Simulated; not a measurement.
Molecular dynamics of C₃H₈BNO

The input (input.yaml):

```yaml
crystal:
  periodic: [false, false, false]
  atoms:
    - { symbol: C, position_ang: [0.398006, -1.286858, 1.189165] }
    - { symbol: B, position_ang: [0.58569, 0.155125, 0.518068] }
    - { symbol: C, position_ang: [0.795716, 0.155227, -1.104784] }
    - { symbol: O, position_ang: [0.510722, 1.552967, -1.625034] }
    - { symbol: C, position_ang: [-0.59482, 0.676695, -1.35315] }
    - { symbol: "N", position_ang: [-0.946874, 0.789989, 0.167367] }
    - { symbol: H, position_ang: [-0.034903, -1.224585, 2.19777] }
    - { symbol: H, position_ang: [1.37149, -1.78461, 1.295242] }
    - { symbol: H, position_ang: [-0.239968, -1.960344, 0.598455] }
    - { symbol: H, position_ang: [1.198511, 0.945277, 1.137111] }
    - { symbol: H, position_ang: [1.311639, -0.502654, -1.826347] }
    - { symbol: H, position_ang: [-1.425403, 0.509065, -2.063615] }
    - { symbol: H, position_ang: [-1.18542, 1.77415, 0.464396] }
    - { symbol: H, position_ang: [-1.757285, 0.171256, 0.433957] }
basis:
  gaussian: { orbitals: STO-3G }
hamiltonian:
  xc: r2scan
  dispersion: d4
md:
  timestep: 0.5
  n_steps: 395
  ensemble: nvt_langevin
  temperature: 300.0
  initial_velocities: maxwell_boltzmann
  seed: 328673
  friction: 0.05
scf:
  lower_state_search: "off"
```

Run as:

```bash
$ dft run input.yaml --threads 1 --pin off --max-ram 2048MiB --backend cpu --events-out ev --progress --plain --runs-dir out
```

It starts from a relaxed structure.

Output, in part (step lines, the closing report, with atoms numbered from 0):

```
md step     0: t =     0.00 fs  T =   278.6 K  F+E_penalty+E_count = -7355.96812288 eV  E_kin = 0.504114 eV  (14 SCF iters)
md step     1: t =     0.50 fs  T =   252.8 K  F+E_penalty+E_count = -7355.95648191 eV  E_kin = 0.457417 eV  (20 SCF iters)
md step     2: t =     1.00 fs  T =   229.3 K  F+E_penalty+E_count = -7355.92735760 eV  E_kin = 0.414909 eV  (20 SCF iters)
md step     3: t =     1.50 fs  T =   234.4 K  F+E_penalty+E_count = -7355.88664067 eV  E_kin = 0.424180 eV  (20 SCF iters)
md step     4: t =     2.00 fs  T =   193.2 K  F+E_penalty+E_count = -7355.84367890 eV  E_kin = 0.349581 eV  (20 SCF iters)
md step     5: t =     2.50 fs  T =   161.6 K  F+E_penalty+E_count = -7355.80842238 eV  E_kin = 0.292488 eV  (20 SCF iters)
md step     6: t =     3.00 fs  T =   159.4 K  F+E_penalty+E_count = -7355.78528886 eV  E_kin = 0.288415 eV  (20 SCF iters)
md step     7: t =     3.50 fs  T =   139.6 K  F+E_penalty+E_count = -7355.77282932 eV  E_kin = 0.252641 eV  (20 SCF iters)
[... lines left out ...]
Total energy: -7355.58690173 eV, -270.3128328426 hartree
Atom 0 at     0.029673    -1.367338     1.253148 Å, force     1.746148    -1.092647    -0.118639 eV/Å
Atom 1 at     0.512331     0.002953     0.475611 Å, force     0.161390    -0.598252     2.146665 eV/Å
Atom 2 at     0.728931    -0.061375    -1.106840 Å, force    -0.376882     0.941742    -0.264539 eV/Å
Atom 3 at     0.837807     1.420739    -1.487008 Å, force    -0.517799    -0.768185    -0.540222 eV/Å
Atom 4 at    -0.481616     0.813027    -1.349334 Å, force    -0.073765     0.594507    -0.814811 eV/Å
Atom 5 at    -0.844938     0.946380     0.136373 Å, force     0.567485     0.645312     1.339585 eV/Å
Atom 6 at    -0.513598    -1.267747     2.187168 Å, force    -0.435163     0.852779     0.516580 eV/Å
Atom 7 at     0.956368    -1.948097     1.603705 Å, force    -1.226599     0.742998    -0.932913 eV/Å
Atom 8 at    -0.591945    -2.081704     0.669010 Å, force     0.470995     0.388755    -0.145971 eV/Å
Atom 9 at     1.300696     0.693313     1.088877 Å, force    -0.615338    -0.696286    -0.498371 eV/Å
Atom 10 at     1.045485    -0.795209    -1.848319 Å, force     0.420097    -0.240277    -0.390376 eV/Å
Atom 11 at    -1.295507     0.951196    -2.121110 Å, force     0.652336    -0.178020     0.550412 eV/Å
Atom 12 at    -0.778516     1.951816     0.535776 Å, force    -0.652179    -1.216968    -0.566932 eV/Å
Atom 13 at    -1.699912     0.419936     0.468797 Å, force    -0.120728     0.624543    -0.280469 eV/Å
Dipole moment:    -0.823853     0.299140    -0.175987 e Å
```

The steps, from the saved trajectory:

```json
{"time (fs)": "0", "T (K)": "279", "potential energy less start (eV)": "0.000"}
{"time (fs)": "6.5", "T (K)": "82", "potential energy less start (eV)": "0.312"}
{"time (fs)": "13", "T (K)": "174", "potential energy less start (eV)": "0.282"}
{"time (fs)": "19.5", "T (K)": "97", "potential energy less start (eV)": "0.229"}
{"time (fs)": "26", "T (K)": "176", "potential energy less start (eV)": "0.227"}
{"time (fs)": "32.5", "T (K)": "126", "potential energy less start (eV)": "0.340"}
{"time (fs)": "39", "T (K)": "146", "potential energy less start (eV)": "0.212"}
{"time (fs)": "45.5", "T (K)": "272", "potential energy less start (eV)": "0.234"}
{"time (fs)": "52", "T (K)": "239", "potential energy less start (eV)": "0.457"}
{"time (fs)": "58.5", "T (K)": "211", "potential energy less start (eV)": "0.432"}
{"time (fs)": "65", "T (K)": "219", "potential energy less start (eV)": "0.445"}
{"time (fs)": "71.5", "T (K)": "223", "potential energy less start (eV)": "0.290"}
{"time (fs)": "78", "T (K)": "294", "potential energy less start (eV)": "0.446"}
{"time (fs)": "84.5", "T (K)": "319", "potential energy less start (eV)": "0.502"}
{"time (fs)": "91", "T (K)": "253", "potential energy less start (eV)": "0.492"}
{"time (fs)": "97.5", "T (K)": "211", "potential energy less start (eV)": "0.460"}
{"time (fs)": "104", "T (K)": "245", "potential energy less start (eV)": "0.501"}
{"time (fs)": "110.5", "T (K)": "297", "potential energy less start (eV)": "0.421"}
{"time (fs)": "117", "T (K)": "244", "potential energy less start (eV)": "0.446"}
{"time (fs)": "123.5", "T (K)": "308", "potential energy less start (eV)": "0.444"}
{"time (fs)": "130", "T (K)": "174", "potential energy less start (eV)": "0.466"}
{"time (fs)": "136.5", "T (K)": "255", "potential energy less start (eV)": "0.369"}
{"time (fs)": "143", "T (K)": "315", "potential energy less start (eV)": "0.441"}
{"time (fs)": "149.5", "T (K)": "365", "potential energy less start (eV)": "0.432"}
{"time (fs)": "156", "T (K)": "291", "potential energy less start (eV)": "0.530"}
{"time (fs)": "162.5", "T (K)": "308", "potential energy less start (eV)": "0.337"}
{"time (fs)": "169", "T (K)": "347", "potential energy less start (eV)": "0.543"}
{"time (fs)": "175.5", "T (K)": "381", "potential energy less start (eV)": "0.564"}
{"time (fs)": "182", "T (K)": "410", "potential energy less start (eV)": "0.335"}
{"time (fs)": "188.5", "T (K)": "253", "potential energy less start (eV)": "0.672"}
{"time (fs)": "195", "T (K)": "336", "potential energy less start (eV)": "0.420"}
```

The run went to its last step. A run of 0.2 ps of so small a system gives no equilibrium averages. Limits of this set-up: minimal basis.

The same pairs are bonded in the first frame and the last. Pairs count as bonded within 1.25 times the sum of covalent radii (0.12 Å more for H–H).

Last frame:

```xyz
14
Properties=species:S:1:pos:R:3
C 0.030 -1.367 1.253
B 0.512 0.003 0.476
C 0.729 -0.061 -1.107
O 0.838 1.421 -1.487
C -0.482 0.813 -1.349
N -0.845 0.946 0.136
H -0.514 -1.268 2.187
H 0.956 -1.948 1.604
H -0.592 -2.082 0.669
H 1.301 0.693 1.089
H 1.046 -0.795 -1.848
H -1.296 0.951 -2.121
H -0.778 1.952 0.536
H -1.700 0.420 0.469
```

The run took 20 min on 1 thread of Arm Neoverse V2, on a shared host, peak memory 0.096 GiB.
